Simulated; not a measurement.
Computed with an electronic-structure code on PBE0-D4/def2-TZVP structures; ΔE is electronic, products minus reactants. CCSD(T)/CBS is the MP2 limit (def2-TZVPP, def2-QZVPP) plus CCSD(T) − MP2 in def2-TZVPP, frozen cores. For Br, Ga outer-core shells are correlated without core-valence functions, which leaves a few kJ/mol of doubt a bond. Scalar relativity is left out up to krypton. One conformer a species, not always the lowest.

Reaction (redistribution): `F[BH][GaH][F]` + `[AlH2][CH2]CBr` → `FBC[CH2][AlH2]` + `[F][GaH][Br]`

| level | ΔE (eV) |
| --- | --- |
| HF/CBS(def2) | -2.20 |
| MP2/CBS(def2) | -2.18 |

**Question.** What does CCSD(T)/CBS give? (Estimate.)

**Answer.** The program gave: -2.09 eV. The listed levels differ from it by -0.11, -0.09 eV.

Largest T1 diagnostic among the species: 0.015.

From PBE to PBE0 (25 % exact exchange), in def2-TZVPP and without D4, ΔE moves by −0.10 eV.

CCSD(T)/CBS has its own doubt, a few kJ/mol and more with outer-core shells, so smaller differences from it don't rank the levels.

Wall-clock times of runs on species here (4 to 12 atoms): PBE0-D4/def2-TZVPP single point (4 runs), 1.2 to 3.7 s each on 2 to 4 threads; PBE0-D4/def2-TZVP vibrational analysis (2 runs), 85 to 91 s each on 2 threads. They ran on AMD EPYC 9R45 or Arm Neoverse V1 (where recorded). Some hosts were shared, and the program was a development build.
